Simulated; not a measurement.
One change: `O=C=[N][Hf]([OH])([OH])[F]` becomes `O=C=[N][Hf]([OH])([OH])[OH]`.

PBE0-D4/def2-TZVP geometries, multiplicity 1. Each molecule was computed in one conformer, which needn't be the lowest.

Elements past krypton have def2 core potentials.

| property | `O=C=[N][Hf]([OH])([OH])[F]` |
| --- | --- |
| size of the dipole moment (PBE/def2-TZVPP) / D | 4.05 |
| HOMO energy (PBE0/def2-TZVPP) / eV | -8.54 |
| LUMO energy (PBE/def2-TZVPP) / eV | -1.27 |
| HOMO energy (PBE/def2-TZVPP) / eV | -7.11 |
| LUMO energy (B3LYP/def2-TZVPP) / eV | -0.70 |
| HOMO energy (B3LYP/def2-TZVPP) / eV | -8.29 |

Question: Give the same properties after the change, and the shifts. (Best estimate.)

Answer: Computed: 
| property | `O=C=[N][Hf]([OH])([OH])[OH]` | shift |
| --- | --- | --- |
| size of the dipole moment (PBE/def2-TZVPP) / D | 4.47 | 0.42 |
| HOMO energy (PBE0/def2-TZVPP) / eV | -8.19 | 0.35 |
| LUMO energy (PBE/def2-TZVPP) / eV | -0.92 | 0.35 |
| HOMO energy (PBE/def2-TZVPP) / eV | -6.76 | 0.35 |
| LUMO energy (B3LYP/def2-TZVPP) / eV | -0.55 | 0.15 |
| HOMO energy (B3LYP/def2-TZVPP) / eV | -7.94 | 0.35 |

With PBE0 the HOMO rises by 0.35 eV and the LUMO rises by 0.17 eV, so the gap narrows by about 0.18 eV. PBE moves the HOMO by 0.35 eV and ωB97M-V by 0.34 eV. Dipoles are sizes alone; their direction can turn.

B3LYP here is the variant with VWN-RPA as its local correlation; programs differ in this.

Positive LUMOs are unbound, so they and the gaps depend on the basis.

Wall-clock times of runs on species here (9 to 10 atoms): PBE0-D4/def2-TZVPP single point (2 runs), 4.4 to 8 s each on 2 to 4 threads; PBE0-D4/def2-TZVP vibrational analysis, 4.1 min on 4 threads. They ran on AMD EPYC 7R13 or Arm Neoverse V1. The hosts were shared, so the times are rough. The program was a development build.
